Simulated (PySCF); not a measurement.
Mapped SMILES: `[N:1]#[C:2][GeH2:3][PH2:4]`. Hydrogens are named by the atom that carries them.

Geometry: PBE0-D3(BJ)/def2-SVP; GIAO shifts from PySCF, gas phase, non-relativistic, averaged over equivalent atoms.

At PBE0/pcSseg-1 (119 basis functions, 8.4 s wall time on 1 thread of an Arm Neoverse V2, shared host):
```
 atoms  δ (ppm)
    N1    374.9
    C2    122.3
   Ge3   -211.8
    P4   -286.8
H(Ge3)     4.74
 H(P4)     1.92
```

Shifts are taken against calculated references (same method and geometry level): NH3 for 15N (265.67 ppm); TMS for 13C (184.41 ppm), 1H (31.27 ppm); 73Ge (1330.28 ppm) against GeMe4; H3PO4 for 31P (310.13 ppm).

What do these become at PBE0/pcSseg-2?

Results:


```tsv
atoms	δ at PBE0/pcSseg-2	change
N1	369.4	-5.5
C2	127.3	+5.0
Ge3	-212.7	-0.9
P4	-289.7	-2.9
H(Ge3)	4.76	+0.02
H(P4)	1.94	+0.02
```

Referencing at the same level of theory: NH3 for 15N (σref 261.69); 13C (σref 184.13) and 1H (σref 31.25) against TMS; 73Ge (σref 1337.26) vs GeMe4; 31P (σref 296.57) against H3PO4.

The largest change is at N1 (nitrile nitrogen). Cost: 234 basis functions, 20 s wall time on 1 thread of an Arm Neoverse V2, shared host.

Relativistic effects, spin–orbit coupling among them, are left out; they matter for Ge and for the light atoms bonded to it. Experimental scales use liquid or dissolved standards, which lie at an offset from isolated NH3 (liquid NH3: subtract about 20 ppm) and H3PO4. Unscaled 15N shifts of sp2 nitrogen come out 20 to 40 ppm too high even then.
